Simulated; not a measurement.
Sb2+, 49 electrons, occupied as [Kr] 4d8 5s2 5p1 6s2 (not the ground configuration). Calculated with a radial shooting solver on a logarithmic mesh with Libxc functionals: scalar-relativistic Kohn-Sham, r2SCAN, spin-polarised, spherical densities, finite nucleus; open shells are filled with parallel spins first (spin-orbit coupling, left out, can overturn this in heavy ions); meta-GGA in the generalised Kohn-Sham scheme; Fermi nuclear charge, rms radius 4.6802 fm.

Local quantities along the radius. ELF = 1/(1 + alpha^2) is the electron localisation function; alpha = (tau - tau_W)/tau_unif compares the Pauli kinetic energy density with that of the uniform gas (summed over spins); 4 pi r^2 rho is in e/bohr. tau is taken from the large components.

| r (bohr) | ELF | alpha | 4 pi r^2 rho |
|---|---|---|---|
| 0.001148 | 0.999 | 0.02321 | 2.148 |
| 0.001543 | 0.999 | 0.02346 | 3.573 |
| 0.002091 | 0.999 | 0.02450 | 5.941 |
| 0.002834 | 0.999 | 0.02660 | 9.681 |
| 0.00381 | 0.999 | 0.03020 | 15.18 |
| 0.005164 | 0.999 | 0.03654 | 23.24 |
| 0.006998 | 0.998 | 0.04773 | 33.89 |
| 0.009409 | 0.995 | 0.06809 | 45.97 |
| 0.01275 | 0.988 | 0.1110 | 57.77 |
| 0.01714 | 0.959 | 0.2065 | 65.03 |
| 0.02324 | 0.831 | 0.4512 | 65.04 |
| 0.03149 | 0.500 | 1.000 | 59.47 |
| 0.04234 | 0.316 | 1.472 | 57.63 |
| 0.05738 | 0.477 | 1.046 | 68.06 |
| 0.07714 | 0.723 | 0.6188 | 82.65 |
| 0.1046 | 0.711 | 0.6373 | 80.73 |
| 0.1417 | 0.387 | 1.258 | 62.97 |
| 0.1905 | 0.389 | 1.253 | 60.86 |
| 0.2582 | 0.723 | 0.6184 | 70.32 |
| 0.3499 | 0.704 | 0.6490 | 51.71 |
| 0.4704 | 0.220 | 1.882 | 25.05 |
| 0.6376 | 0.504 | 0.9915 | 22.97 |
| 0.8572 | 0.753 | 0.5725 | 22.09 |
| 1.162 | 0.493 | 1.015 | 11.41 |
| 1.574 | 0.298 | 1.535 | 4.746 |
| 2.117 | 0.344 | 1.381 | 2.109 |
| 2.869 | 0.045 | 4.584 | 0.8710 |
| 3.888 | 0.649 | 0.7354 | 0.8031 |
| 5.227 | 0.992 | 0.09180 | 0.4072 |
| 7.085 | 0.999 | 0.02761 | 0.05336 |
| 9.525 | 0.999 | 0.02748 | 0.001541 |

On this mesh the ELF has minima near r = 0.042, 0.16, 0.47, 1.6, 2.9 bohr, which separate the shells, and maxima near 0.090 (0.76), 0.30 (0.77), 0.86 (0.75), 1.8 (0.37), 8.2 (1.00).

Self-consistent cycle (total energy in hartree, residual of the potential): 1: -6474.875206, 5e+00; 2: -6476.679839, 3e+00; 3: -6477.400762, 6e-01; 4: -6477.484071, 4e-02; 5: -6477.484894, 7e-03; 6: -6477.485012, 2e-03; 7: -6477.485016, 1e-03; 8: -6477.485014, 6e-04; 9: -6477.485017, 3e-04; 10: -6477.485016, 2e-04; 11: -6477.485016, 8e-05; 12: -6477.485016, 5e-05; 13: -6477.485016, 3e-05; 14: -6477.485016, 1e-05; 15: -6477.485016, 5e-06.

Run time: the calculation behind this needed 0.39 s on one thread (processor not recorded).
